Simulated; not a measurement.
**Cost against result**

Saddle point of CH$_{9}$NOSi, singlet (CH₆OSi ([CH3][O][SiH3]) + NH₃ → CH₇NOSi ([CH3][O][SiH2][NH2]) + H₂; bonds formed: Si1–N8, H2–H7; bonds broken: Si1–H2, H7–N8), PBE0-D4/def2-TZVP structure:

| atom | x (Å) | y (Å) | z (Å) |
| --- | --- | --- | --- |
| Si1 | -0.2437 | -0.7410 | 0.5339 |
| H2 | 1.0531 | 0.6203 | 0.5657 |
| O3 | -1.1917 | 0.2914 | -0.3218 |
| C4 | -1.1208 | 1.6899 | -0.4465 |
| H5 | -0.0532 | -0.7150 | 2.0072 |
| H6 | -1.0943 | -1.9565 | 0.3184 |
| H7 | 1.6062 | -0.2849 | 0.1555 |
| N8 | 1.3379 | -1.3998 | -0.2340 |
| H9 | -1.3570 | 1.9604 | -1.4786 |
| H10 | -0.1259 | 2.0681 | -0.1920 |
| H11 | -1.8560 | 2.1599 | 0.2128 |
| H12 | 1.3173 | -1.4277 | -1.2474 |
| H13 | 1.7277 | -2.2650 | 0.1267 |

Barriers are electronic and count from the start structure reached by relaxing down the imaginary mode.

Program: an electronic-structure code. Basis: as named in each row. Cores are frozen in the correlated methods. B3LYP uses VWN-RPA correlation. Extrapolation: Hartree–Fock as exp(−7.88 √X), correlation as X^−2.97.

Times are rough, for one single point on 4 threads of a shared host (Arm Neoverse V2).

The estimate by CCSD(T) at an estimated basis limit (MP2 extrapolated from triple and quadruple zeta, plus CCSD(T) − MP2 in triple zeta) is 1.895 eV.

| method | basis | time (s) | barrier (eV) | method less estimate |
| --- | --- | --- | --- | --- |
| HF | STO-3G | under 1 | 3.621 | 1.726 |
| PBE-D4 | STO-3G | under 1 | 1.818 | -0.078 |
| SPW92 | def2-SVP | under 1 | 1.232 | -0.663 |
| B3LYP-D4 | 6-31G | under 1 | 1.951 | 0.055 |
| PBE-D4 | def2-SVP | under 1 | 1.543 | -0.352 |
| PBE0-D4 | def2-SVP | under 1 | 1.712 | -0.183 |
| SPW92 | def2-TZVPP | 1 | 1.265 | -0.631 |
| PBE-D4 | def2-TZVPP | 2 | 1.557 | -0.338 |
| BLYP-D4 | def2-TZVPP | 2 | 1.717 | -0.178 |
| B3LYP-D4 | def2-TZVPP | 2 | 1.818 | -0.078 |
| BHLYP-D4 | def2-TZVPP | 2 | 1.997 | 0.102 |
| CAM-B3LYP-D4 | def2-TZVPP | 3 | 1.851 | -0.045 |
| PBE0-D4 | def2-TZVPP | 3 | 1.694 | -0.201 |
| wB97M-V | def2-SVP | 4 | 1.837 | -0.059 |
| r2SCAN-D4 | def2-TZVPP | 4 | 1.664 | -0.231 |
| r2SCAN0-D4 | def2-TZVPP | 4 | 1.761 | -0.134 |
| CCSD(T) | def2-SVP | 4 | 2.063 | 0.168 |
| B2PLYP | def2-TZVPP | 5 | 1.902 | 0.007 |
| PBE-QIDH | def2-TZVPP | 5 | 1.829 | -0.067 |
| RPA on PBE | def2-TZVPP | 5 | 1.951 | 0.056 |
| wB97X-V | def2-TZVPP | 6 | 1.877 | -0.018 |
| wB97M-V | def2-TZVPP | 8 | 1.850 | -0.045 |
| B97M-V | def2-TZVPP | 10 | 1.730 | -0.165 |
| MP2 | def2-QZVPP | 28 | 1.855 | -0.041 |
| CCSD(T) | def2-TZVPP | 150 | 1.927 | 0.032 |

All methods are single points on the PBE0-D4 structures.

No T1 diagnostic of these runs exceeds 0.012.

Labels in which every atom is bracketed show which atoms are joined, not bond orders.
